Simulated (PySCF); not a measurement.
C₄H₇Al.
Atom-mapped SMILES: `[CH2:1]=[C:2]1[CH2:3][C@@H:4]1[AlH2:5]` (hydrogens: H6, H7 on C1; H8, H9 on C3; H10 on C4; H11, H12 on Al5)

Geometry (PBE0-D3(BJ)/def2-SVP, Å), atoms numbered from 1 in this order:
```xyz
12
C4H7Al angstrom
C     -1.2821    1.4473   -0.1196
C     -0.7560    0.2307   -0.0585
C     -0.7355   -1.0825    0.5647
C      0.2480   -0.7215   -0.5679
Al     2.0266   -0.0936   -0.0999
H     -0.9361    2.1808   -0.8541
H     -2.0918    1.7448    0.5526
H     -1.5503   -1.7722    0.3177
H     -0.3469   -1.1954    1.5843
H      0.0373   -1.1614   -1.5517
H      3.0955    0.2664   -1.2219
H      2.3306    0.1280    1.4458
```

Computed, not measured: PBE0-D3(BJ)/def2-SVP geometry optimisation, gas phase in PySCF 2.14.0.

Masses are those of the commonest isotopes; rigid-rotor values at the optimised geometry. The values belong to one conformer with, in the numbering `[CH2:1]=[C:2]1[CH2:3][C@@H:4]1[AlH2:5]`, C3–C4–Al5–H 179° and -5°.

Task: Give the principal moments of inertia and the rotational constants in GHz.

Result: Ia = 72.40, Ib = 180.71, Ic = 222.33 u·Å²; 505379 MHz·u·Å²/I gives 6981, 2797 and 2273 MHz, that is A = 6.9806, B = 2.7967, C = 2.2731 GHz.

Task: What kind of rotor is it?

Result: An asymmetric top. Ray's parameter κ = (2B − A − C)/(A − C) = -0.778; −1 is the prolate and +1 the oblate limit.

Task: What does the inertial defect say?

Result: Not planar: Δ = Ic − Ia − Ib = -30.77 u·Å². For a rigid frame Δ = −2 Σ m c², so Σ m c² = 15.39 u·Å² lies off the ab plane: 8.98 from hydrogen and 6.41 from heavier atoms. The atom farthest from that plane is 1.70 Å away.

Task: Give the other two planar moments, Paa and Pbb, and the rms extents of the mass along the axes.

Result: Paa = Σ m a² = (Ib + Ic − Ia)/2 = 165.32 and Pbb = Σ m b² = (Ia + Ic − Ib)/2 = 57.01 u·Å². With the mass M = 82.04 u, the rms extents √(P/M) along a, b and c are 1.42, 0.83, 0.43 Å.

Task: List the rotational levels J(Ka,Kc) to J = 5 (K).

Result: Above 0(0,0), as E/k:
J = 1: 1(0,1) 0.243, 1(1,1) 0.444, 1(1,0) 0.469
J = 2: 2(0,2) 0.728, 2(1,2) 0.906, 2(1,1) 0.981, 2(2,1) 1.583, 2(2,0) 1.586
J = 3: 3(0,3) 1.449, 3(1,3) 1.597, 3(1,2) 1.747, 3(2,2) 2.313, 3(2,1) 2.324, 3(3,1) 3.381, 3(3,0) 3.382
J = 4: 4(0,4) 2.401, 4(1,4) 2.515, 4(1,3) 2.766, 4(2,3) 3.285, 4(2,2) 3.317, 4(3,2) 4.359, 4(3,1) 4.360, 4(4,1) 5.849, 4(4,0) 5.849
J = 5: 5(0,5) 3.578, 5(1,5) 3.661, 5(1,4) 4.034, 5(2,4) 4.496, 5(2,3) 4.568, 5(3,3) 5.582, 5(3,2) 5.585, 5(4,2) 7.070, 5(4,1) 7.070, 5(5,1) 8.986, 5(5,0) 8.986

Task: Which lines would a microwave search look for?

Result: The dipole components are |μa| = 0.34 D, |μb| = 0.62 D, |μc| = 0.39 D. The squared components, which scale the intensities, stand as 0.31 : 1.00 : 0.39 (a : b : c). Some of the stronger lines:

```
type  branch         J(Ka,Kc)    MHz  lower level (cm⁻¹)
   a       Q  1(1,0) ← 1(1,1)    524               0.309
   a       Q  3(1,2) ← 3(1,3)   3139               1.110
   c       Q  1(1,1) ← 1(0,1)   4184               0.169
   b       Q  1(1,0) ← 1(0,1)   4708               0.169
   a       R  1(0,1) ← 0(0,0)   5070               0.000
   b       Q  2(1,1) ← 2(0,2)   5277               0.506
   b       Q  3(1,2) ← 3(0,3)   6215               1.007
   b       R  1(1,1) ← 0(0,0)   9254               0.000
   a       R  2(1,2) ← 1(1,1)   9616               0.309
   a       R  2(0,2) ← 1(0,1)  10093               0.169
   a       R  2(1,1) ← 1(1,0)  10663               0.326
   b       R  3(0,3) ← 2(1,2)  11321               0.629
   c       Q  3(2,2) ← 3(1,2)  11797               1.214
   b       Q  3(2,1) ← 3(1,2)  12025               1.214
   c       Q  2(2,1) ← 2(1,1)  12552               0.682
   b       Q  2(2,0) ← 2(1,1)  12598               0.682
   b       R  2(1,2) ← 1(0,1)  13800               0.169
   b       Q  3(2,2) ← 3(1,3)  14936               1.110
   a       R  3(0,3) ← 2(0,2)  15027               0.506
   a       R  3(2,2) ← 2(2,1)  15209               1.101
   c       Q  3(3,1) ← 3(2,1)  22028               1.615
   b       Q  3(3,0) ← 3(2,1)  22031               1.615
   b       R  2(2,1) ← 1(1,0)  23215               0.326
   b       R  3(2,2) ← 2(1,1)  27761               0.682
   c       R  3(2,1) ← 2(1,1)  27990               0.682
   c       R  3(2,2) ← 2(1,2)  29332               0.629
   b       R  3(2,1) ← 2(1,2)  29560               0.629
   c       R  3(3,0) ← 2(2,0)  37422               1.102
```

Task: Estimate the classical rotational partition function at 50 K, 200 K and 298.15 K.

Result: Point group C1, symmetry number σ = 1; q = (√π/σ)·√((kT/h)³/(ABC)), k/h = 20836.6 MHz/K: 8950 at 50 K, 71600 at 200 K, 130000 at 298.15 K.

Not checked by PBE0-D3(BJ)/def2-SVP frequencies. No vibrational averaging or centrifugal distortion is included, and the geometry carries the error of its method. Quadrupole hyperfine structure (27Al) is left out.

The run took 46 s on one thread of an Arm Neoverse V1, shared host with 32 logical CPUs at a one-minute load of 19, and the process peaked at 0.46 GiB of memory. This is the geometry optimisation.
